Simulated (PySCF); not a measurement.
The geometry has Ih symmetry (within 0.05 Å) and had no frequency check at the DFT level, so a distortion to lower symmetry isn't ruled out.

Delta-SCF ions had no search for a lower state. 

Cartesian coordinates (Å):
```xyz
41

Si     0.2777     3.3133    -0.0015
Si     1.5452     2.3582     1.7624
Si     1.0598     2.3972    -2.0460
Si     2.8107     0.8759    -1.5455
Si     3.1108     0.8518     0.8082
Si    -1.9841     2.6534     0.2801
Si     0.0669     1.1080     3.1343
Si    -2.1144     1.2904     2.2181
Si    -0.7187     1.1710    -3.0278
Si    -2.5999     1.3294    -1.5903
Si     2.1143    -1.2904    -2.2181
Si    -0.0669    -1.1081    -3.1343
Si     2.5999    -1.3294     1.5903
Si     1.9841    -2.6534    -0.2801
Si     0.7187    -1.1711     3.0279
Si    -2.8106    -0.8759     1.5455
Si    -1.0597    -2.3972     2.0460
Si    -3.1108    -0.8519    -0.8082
Si    -1.5453    -2.3583    -1.7624
Si    -0.2777    -3.3133     0.0015
H      0.4033     4.8114    -0.0022
H      2.2439     3.4246     2.5592
H      1.5389     3.4811    -2.9710
H      4.0815     1.2719    -2.2443
H      4.5173     1.2370     1.1736
H     -2.8812     3.8531     0.4067
H      0.0971     1.6090     4.5514
H     -3.0704     1.8738     3.2210
H     -1.0437     1.7005    -4.3968
H     -3.7753     1.9304    -2.3094
H      3.0704    -1.8738    -3.2210
H     -0.0971    -1.6090    -4.5514
H      3.7754    -1.9305     2.3094
H      2.8813    -3.8531    -0.4067
H      1.0438    -1.7006     4.3969
H     -4.0815    -1.2719     2.2443
H     -1.5389    -3.4811     2.9711
H     -4.5173    -1.2371    -1.1737
H     -2.2439    -3.4246    -2.5593
H     -0.4033    -4.8114     0.0021
Br     0.0000     0.0002     0.0001
```
Charge -1, spin multiplicity 1.

Problem. What is the computed total energy, vertical detachment energy (Delta-SCF) and HOMO (ωB97X-D3(BJ)/def2-SVPD // B3LYP-D3(BJ)/def2-SVP (PySCF))?

Solution. 
```
Item                                            Value
--------------------------------------  -------------
total energy                            -8375.0058 Ha
vertical detachment energy (Delta-SCF)        5.84 eV
HOMO                                         -6.17 eV
```
